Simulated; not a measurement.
Fm49+, 51 electrons, occupied as [Kr] 4d10 4f5.

Calculated with a radial shooting solver on a logarithmic mesh with Libxc functionals: scalar-relativistic Kohn-Sham, PBE, spin-unpolarised, spherical densities, point nucleus.

Energy parts (hartree):
total: -33159.5380
kinetic: 41091.5135
electron-nucleus: -81309.3590
Hartree: 7514.8582
exchange-correlation: -456.5507

Orbitals (lengths in bohr, moments of r in powers of bohr):
orbital  occ.  eigenvalue (hartree)       <r^4>
1s          2             -5337.998   1.227e-07
2s          2             -1098.075  0.00001608
2p          6             -896.5041  0.00001622
3s          2             -344.3665   0.0005544
3p          6             -289.3067   0.0007065
3d         10             -248.5826   0.0005457
4s          2             -145.0322    0.009198
4p          6             -125.9932     0.01252
4d         10             -110.0279     0.01368
4f          5             -95.32331     0.01070

The highest occupied level is 4f at -2593.9 eV. Summed over all electrons, <r^2> = 2.469 bohr^2, which gives a Langevin (diamagnetic) susceptibility term of -1.96 x 10^-6 cm^3/mol.

Cost: the run behind this needed 0.12 s of wall time on one thread (processor not recorded).
